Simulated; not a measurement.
C2H8O2Si can be A, `C[Si](C)(O)O`, or B, `OC(O)C[SiH3]`.

Calculated with an electronic-structure code (gas phase, PBE0-D4/def2-TZVP geometries, no zero-point term in ΔE). CCSD(T)/CBS adds triple-zeta CCSD(T) − MP2 to the extrapolated MP2 energy (def2 sets, frozen cores). DFT in def2-TZVPP. B3LYP here is the variant with VWN-RPA as its local correlation; programs differ in this. Each species was taken in one conformer, which may not be the lowest.

Which isomer does CCSD(T)/CBS put lower? Give the gap. (Estimate.)

Computed: A, by 382.7 kJ/mol.

Give E(B) − E(A) in kJ/mol with CCSD(T)/def2-SVP, HF/def2-TZVPP, PBE-D4, ωB97M-V, B3LYP, CCSD(T)/def2-TZVPP, LDA (SPW92). (Best estimate.)

Computed: CCSD(T)/def2-SVP 305.7, HF/def2-TZVPP 382.4, PBE-D4 355.4, ωB97M-V 377.0, B3LYP 375.2, CCSD(T)/def2-TZVPP 373.8, LDA (SPW92) 346.2. None reverses the order clearly.

Does the order hold for the free energy at 298.15 K (harmonic terms from PBE0-D4)? (An estimate is asked.)

Computed: Yes: G(B) − G(A) = +382.8 kJ/mol, for one conformer each.

Largest T1 diagnostic: 0.011.

From BLYP to BHLYP (50 % exact exchange), in def2-TZVPP and without D4, E(B) − E(A) moves by +15.8 kJ/mol. Leaving LDA and LC-ωPBE aside and taking each functional with its dispersion term where it has one, the values, not all of them listed here, spread over 31.6 kJ/mol, from revPBE-D4 to BHLYP-D4. LDA lies −9.2 kJ/mol from PBE without D4.

Wall-clock times of runs on species here (13 atoms): revPBE-D4/def2-TZVPP single point (2 runs), 2 to 2.7 s each; BHLYP-D4/def2-TZVPP single point (2 runs), 3.4 to 4.1 s each; wB97M-V/def2-TZVPP single point (2 runs), 12 to 17 s each; CCSD(T)/def2-TZVPP single point (2 runs), 3.9 to 4.7 min each. They ran on 4 threads of Arm Neoverse V1 or Arm Neoverse V2 (where recorded). Some hosts were shared, so the times are rough. The program was a development build.
